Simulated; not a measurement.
Isoelectronic series with 38 electrons, all held in the configuration [Kr] 5s2, which need not be the ground one along the series. All-electron calculation, Dirac Kohn-Sham, PBE, spin-unpolarised, spherical densities, point nucleus. Program: a radial shooting solver on a logarithmic mesh with Libxc functionals. Total energies (hartree) and orbital eigenvalues (hartree):

ion    E (hartree)      5s1/2      4p3/2      4p1/2      4s1/2
Sr     -3179.79759   -0.12957   -0.82477   -0.86740   -1.50245
Pd8+   -5026.38491   -3.68140   -7.19155   -7.39497   -8.62605
Xe16+  -7345.23770  -10.25802  -18.00370  -18.57645  -20.43031
Sm24+  -10158.8476  -19.71366  -33.02202  -34.30675  -36.81848
Yb32+  -13498.5534  -32.11634  -52.23619  -54.76306  -57.97928
Pt40+  -17406.7118  -47.61059  -75.68789  -80.24833  -84.23022
Rn48+  -21941.2550  -66.41160  -103.4447  -111.1988  -116.0273
Pu56+  -27183.8239  -88.82573  -135.5915  -148.2337  -154.0179
No64+  -33255.1389  -115.2971  -172.2256  -192.2562  -199.1490
Ds72+  -40347.3484  -146.5057  -213.4493  -244.6649  -252.8925
Og80+  -48804.3192  -183.6009  -259.3518  -307.8572  -317.7880

Time and hardware: 11 timed runs behind this took 0.08 to 0.1 s of wall time each (median 0.09 s), on one thread (processor not recorded).
